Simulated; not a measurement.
The gradient vanishes at this geometry of [TeH3]+ (point group D3h).

```xyz
4

Te     0.0000     0.0000     0.0000
H      1.6338     0.0000     0.0000
H     -0.8169     1.4149     0.0000
H     -0.8169    -1.4149     0.0000
```
Charge +1, spin multiplicity 1.

Is this stationary point a minimum or a saddle point for B3LYP (VWN5)-D3(BJ)/def2-TZVP with def2 ECPs, restricted? Give the evidence from the Hessian.

First-order saddle, 1168i cm⁻¹. Vibrational wavenumbers (cm⁻¹): 1168i, 750, 750, 2160, 2236, 2236. The lowest imaginary mode moves mainly H2, H3, H4. Stepping along it and relaxing lowers the energy by 47.0 kcal/mol: the bonds are kept, in a shape that is pyramidal, angles summing to 274° (that point against this one: sorted bond angles differing by up to 29°), and the point group is then C3v (minimum). The finite-difference Hessian keeps the D3 coordination weights fixed.
